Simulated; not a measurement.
The numbers below are computed, except where a source is named.
The bromine ion Br13+, configuration [Ar] 3d3 4f1 (not the ground configuration).

Level of theory: Dirac Kohn-Sham, AM05, spin-unpolarised, spherical densities, point nucleus; open shells fill j = l - 1/2 first (a radial shooting solver on a logarithmic mesh with Libxc functionals).

Energy parts (eV):
total: -68494.923
kinetic: 70308.559
electron-nucleus: -156629.565
Hartree: 19871.237
exchange-correlation: -2045.154

Orbitals (lengths in bohr, moments of r in powers of bohr):
\begin{tabular}{lrrrrrr}
orbital & occ. & eigenvalue (eV) & <r^4> & <1/r> & <r> & small-component weight \\ \hline
1s1/2 & 2 & -13712.12 & 0.00001568 & 35.62 & 0.04280 & 1.61e-02 \\
2s1/2 & 2 & -2151.114 & 0.003046 & 7.971 & 0.1888 & 3.19e-03 \\
2p1/2 & 2 & -1980.988 & 0.002090 & 7.933 & 0.1623 & 3.18e-03 \\
2p3/2 & 4 & -1933.431 & 0.002256 & 7.675 & 0.1662 & 3.11e-03 \\
3s1/2 & 2 & -597.9399 & 0.1325 & 2.846 & 0.5097 & 9.22e-04 \\
3p1/2 & 2 & -538.7426 & 0.1338 & 2.767 & 0.5018 & 8.85e-04 \\
3p3/2 & 4 & -530.1037 & 0.1414 & 2.707 & 0.5092 & 8.67e-04 \\
3d3/2 & 3 & -431.7952 & 0.1248 & 2.555 & 0.4734 & 7.82e-04 \\
3d5/2 & 0 & -430.1520 & 0.1267 & 2.540 & 0.4756 & 7.77e-04 \\
4f5/2 & 1 & -166.6906 & 3.515 & 0.9955 & 1.156 & 2.12e-04 \\
4f7/2 & 0 & -166.6127 & 3.524 & 0.9945 & 1.157 & 2.12e-04 \\
\end{tabular}

The highest occupied level is 4f5/2 at -166.69 eV. The configuration is held as typed, so some empty levels lie below it. Summed over all electrons, <r^2> = 4.965 bohr^2, which gives a Langevin (diamagnetic) susceptibility term of -3.93 x 10^-6 cm^3/mol. The density falls to 0.001 e/bohr^3 at r = 2.22 bohr.

Time and hardware: the run behind this took 0.13 s on one thread (processor not recorded).
